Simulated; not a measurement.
Problem. The mean radii <r> (bohr) of the occupied orbitals of an atom or ion are listed with their occupations. Calculated with a radial shooting solver on a logarithmic mesh with Libxc functionals: scalar-relativistic Kohn-Sham, PBE, spin-polarised, spherical densities, finite nucleus; Fermi nuclear charge, rms radius of each element as measured or else 0.836 A^(1/3) + 0.57 fm.

orbital  occ.      <r>
1s down     1  0.01554
1s up       1  0.01554
2s up       1  0.06539
2s down     1  0.06539
2p up       3  0.05967
2p down     3  0.05967
3s up       1   0.1684
3s down     1   0.1682
3p up       3   0.1706
3p down     3   0.1704
3d up       5   0.1546
3d down     5   0.1543
4s up       1   0.3581
4s down     1   0.3587
4p up       3   0.3775
4p down     3   0.3783
4d up       5   0.3851
4d down     5   0.3862
4f up       7   0.3698

Name the element and its charge. Open shells, if any, are filled with parallel spins first.

Solution. Z = 84, polonium, charge +31: Po31+ in [Kr] 4d10 4f7. The 1s radius gives Z: for a bare nucleus <r> = (2 gamma + 1)/(2Z) with gamma = sqrt(1 - (Z/c)^2), 0.01536 bohr for Z = 84, and screening makes it slightly larger (0.01554 here). The occupations add up to 53, and the charge is Z minus that.

The run behind this took 0.21 s (wall time) on one thread (processor not recorded).
